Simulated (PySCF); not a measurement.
ZrCp2Cl2, C10H10Cl2Zr (singlet state).
Cartesian coordinates in Å at the PBE0-D3(BJ)/def2-SVP level; atoms count from 1:
```
atom  x, y, z in Å
Zr1    0.6845   -0.0034    0.0008
C2    -1.3354    0.2206    1.4746
C3    -0.4191    1.2067    1.9008
C4     0.7011    0.5454    2.4725
C5     0.4802   -0.8419    2.3851
C6    -0.7677   -1.0509    1.7432
H7    -2.3076    0.4038    1.0205
H8    -0.5450    2.2851    1.8108
H9     1.5913    1.0302    2.8682
H10    1.1703   -1.6206    2.7025
H11   -1.2207   -2.0181    1.5267
C12   -1.1845   -0.6342   -1.5326
C13   -0.0235   -1.1892   -2.1105
C14    0.8182   -0.1243   -2.5179
C15    0.1604    1.0906   -2.2199
C16   -1.0676    0.7837   -1.5925
H17   -2.0288   -1.1931   -1.1311
H18    0.2076   -2.2496   -2.1933
H19    1.8086   -0.2254   -2.9586
H20    0.5559    2.0888   -2.3955
H21   -1.8070    1.5063   -1.2496
Cl22   2.2659    1.8213   -0.0018
Cl23   2.2629   -1.8318   -0.0022
```

Method used: PySCF 2.14.0, PBE0-D3(BJ)/def2-SVP geometry optimisation, gas phase, def2 core potentials past Kr.

Take the most abundant isotopes and a rigid rotor. The values belong to one conformer.

(1) Give the principal moments of inertia and the rotational constants in GHz.

(2) What kind of rotor is it?

(3) Is it planar, by Δ = Ic − Ia − Ib?

(4) Give the other two planar moments, Paa and Pbb, and the rms extents of the mass along the axes.

(5) Where do the levels up to J = 3 lie, in K?

(6) Which lines would a microwave search look for?

Answers

(1) Ia = 728.94, Ib = 886.36, Ic = 921.69 u·Å²; 505379 MHz·u·Å²/I gives 693.3, 570.2 and 548.3 MHz, that is A = 0.6933, B = 0.5702, C = 0.5483 GHz.

(2) An asymmetric top; Ray's κ = -0.698.

(3) Not planar: Δ = Ic − Ia − Ib = -693.61 u·Å². For a rigid frame Δ = −2 Σ m c², so Σ m c² = 346.80 u·Å² lies off the ab plane: 26.52 from hydrogen and 320.28 from heavier atoms. The atom farthest from that plane is 2.24 Å away.

(4) Paa = Σ m a² = (Ib + Ic − Ia)/2 = 539.55 and Pbb = Σ m b² = (Ia + Ic − Ib)/2 = 382.14 u·Å². With the mass M = 289.92 u, the rms extents √(P/M) along a, b and c are 1.36, 1.15, 1.09 Å.

(5) Above 0(0,0), as E/k:
J = 1: 1(0,1) 0.054, 1(1,1) 0.060, 1(1,0) 0.061
J = 2: 2(0,2) 0.161, 2(1,2) 0.166, 2(1,1) 0.169, 2(2,1) 0.187, 2(2,0) 0.187
J = 3: 3(0,3) 0.321, 3(1,3) 0.325, 3(1,2) 0.332, 3(2,2) 0.348, 3(2,1) 0.348, 3(3,1) 0.380, 3(3,0) 0.380

(6) The dipole components are |μa| = 0.04 D, |μb| = 4.57 D, |μc| = 0.04 D. Intensities carry the squares of the components, which stand as 0.00 : 1.00 : 0.00 (a : b : c). Some lines, for components of 0.1 D or more:

| type | branch | J(Ka,Kc) | MHz | lower level (cm⁻¹) |
| --- | --- | --- | --- | --- |
| b | Q | 5(2,3) ← 5(1,4) | 334 | 0.569 |
| b | Q | 4(2,2) ← 4(1,3) | 336 | 0.381 |
| b | Q | 3(2,1) ← 3(1,2) | 351 | 0.230 |
| b | Q | 2(2,1) ← 2(1,2) | 435 | 0.115 |
| b | Q | 3(2,2) ← 3(1,3) | 469 | 0.226 |
| b | Q | 4(2,3) ← 4(1,4) | 516 | 0.374 |
| b | Q | 5(2,4) ← 5(1,5) | 574 | 0.558 |
| b | Q | 5(3,2) ← 5(2,3) | 616 | 0.580 |
| b | Q | 4(3,1) ← 4(2,2) | 643 | 0.392 |
| b | Q | 3(3,0) ← 3(2,1) | 659 | 0.242 |
| b | Q | 3(3,1) ← 3(2,2) | 672 | 0.242 |
| b | Q | 4(3,2) ← 4(2,3) | 679 | 0.391 |
| b | Q | 4(4,1) ← 4(3,2) | 934 | 0.414 |
| b | R | 1(1,1) ← 0(0,0) | 1242 | 0.000 |
| b | R | 2(1,2) ← 1(0,1) | 2338 | 0.037 |
| b | R | 2(2,1) ← 1(1,0) | 2628 | 0.042 |
| b | R | 3(1,3) ← 2(0,2) | 3425 | 0.112 |
| b | R | 4(2,2) ← 3(3,1) | 3838 | 0.264 |
| b | R | 3(3,1) ← 2(2,0) | 4025 | 0.130 |
| b | R | 4(1,3) ← 3(2,2) | 4173 | 0.242 |
| b | R | 4(0,4) ← 3(1,3) | 4369 | 0.226 |
| b | R | 4(1,4) ← 3(0,3) | 4505 | 0.223 |
| b | R | 4(2,3) ← 3(1,2) | 4810 | 0.230 |
| b | R | 5(1,4) ← 4(2,3) | 5335 | 0.391 |
| b | R | 4(4,1) ← 3(3,0) | 5413 | 0.264 |
| b | R | 5(3,3) ← 4(2,2) | 6241 | 0.392 |
| b | R | 5(4,2) ← 4(3,1) | 6531 | 0.414 |
| b | R | 5(4,1) ← 4(3,2) | 6533 | 0.414 |

No frequency check. Zero-point vibration and centrifugal distortion are left out. Quadrupole hyperfine structure (35Cl) is left out.

Timing: the PBE0-D3(BJ)/def2-SVP geometry optimisation behind this (23 atoms in its input) took 12 min on 2 threads of Arm Neoverse V1, with a peak memory of 1.7 GiB. The host was shared with other jobs, which can slow a run.
